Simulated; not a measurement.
`CC([SiH3])CCl` + `N=C(N)[SeH]` → `N=C(N)[Se][SiH3]` + `CCCCl`  (ligand exchange at the Si–C bond)

Isolated molecules relaxed with PBE0-D4/def2-TZVP; ΔE leaves out vibrations. CCSD(T)/CBS adds triple-zeta CCSD(T) − MP2 to the extrapolated MP2 energy (def2 sets, frozen cores). DFT in def2-TZVPP. B3LYP here is the variant with VWN-RPA as its local correlation; programs differ in this. For Se outer-core shells are correlated without core-valence functions, which leaves a few kJ/mol of doubt a bond. Scalar relativity is left out up to krypton. Each species was taken in one conformer, which may not be the lowest.

`CC([SiH3])CCl`:

Z-matrix (Å, degrees):
```
C
C 1 1.525
H 1 1.094 2 111.1
H 1 1.092 2 110.8 3 -119.7
H 1 1.092 2 111.4 3 120.1
Si 2 1.892 1 110.7 3 -62.0
C 2 1.511 1 112.9 3 61.3
H 2 1.097 1 109.3 3 -178.4
H 6 1.488 2 110.7 1 -178.1
H 6 1.486 2 109.4 1 -57.7
H 6 1.489 2 109.9 1 61.9
Cl 7 1.797 2 112.7 1 62.9
H 7 1.090 2 112.1 1 -178.3
H 7 1.091 2 111.6 1 -56.0
```

`N=C(N)[SeH]`:

```xyz
8

N    -0.672   -1.199    0.245
C    -0.091   -0.085    0.138
N    -0.721    1.096    0.402
Se    1.787    0.235   -0.284
H    -0.046   -1.989    0.151
H    -1.710    1.009    0.581
H    -0.439    1.906   -0.123
H     1.892   -0.973   -1.109
```

`N=C(N)[Se][SiH3]`:

```xyz
11

N    -0.890    1.441    0.073
C    -0.056    0.881   -0.691
N    -0.091    1.029   -2.042
Se    1.490   -0.209   -0.156
Si    0.360   -1.381    1.434
H    -0.667    1.342    1.056
H     0.309    0.309   -2.615
H    -0.897    1.514   -2.404
H    -0.144   -0.481    2.502
H     1.362   -2.315    2.003
H    -0.775   -2.129    0.842
```

`CCCCl`:

Z-matrix (Å, degrees):
```
C
C 1 1.517
H 1 1.091 2 111.0
H 1 1.092 2 111.0 3 120.1
H 1 1.094 2 111.1 3 -120.0
C 2 1.511 1 114.0 3 61.1
H 2 1.094 1 110.4 3 -61.9
H 2 1.097 1 109.9 3 -179.2
Cl 6 1.790 2 112.2 1 -64.7
H 6 1.089 2 111.6 1 176.4
H 6 1.091 2 111.6 1 54.3
```

```tsv
level	ΔE (kJ/mol)
B3LYP	-75.2
MP2/CBS(def2)	-78.4
```

Problem. What does CCSD(T)/CBS give? (Estimate.)

Solution. Computed: -75.2 kJ/mol. The listed levels differ from it by 0.0, -3.2 kJ/mol.

Largest T1 diagnostic among the species: 0.013.

In def2-TZVPP, CCSD(T) changes the Hartree–Fock value by +9.5 kJ/mol (the triples alone add +0.3 kJ/mol) and MP2 changes it by +6.3 kJ/mol.

CCSD(T)/CBS has its own doubt, a few kJ/mol and more with outer-core shells, so smaller differences from it don't rank the levels.

Wall times of runs on species here (8 to 14 atoms): PBE0-D4/def2-TZVPP single point (4 runs), 3.8 to 14 s each on 2 to 4 threads; PBE0-D4/def2-TZVP relaxation (4 runs), 22 s to 3.5 min each on 2 to 4 threads; PBE0-D4/def2-TZVP vibrational analysis (2 runs), 2.5 to 3.3 min each on 2 threads; CCSD(T)/def2-TZVPP single point (4 runs), 2.4 to 11 min each on 2 to 4 threads. They ran on various Arm Neoverse and Intel Xeon processors. The hosts were shared with other jobs. The program was a development build.
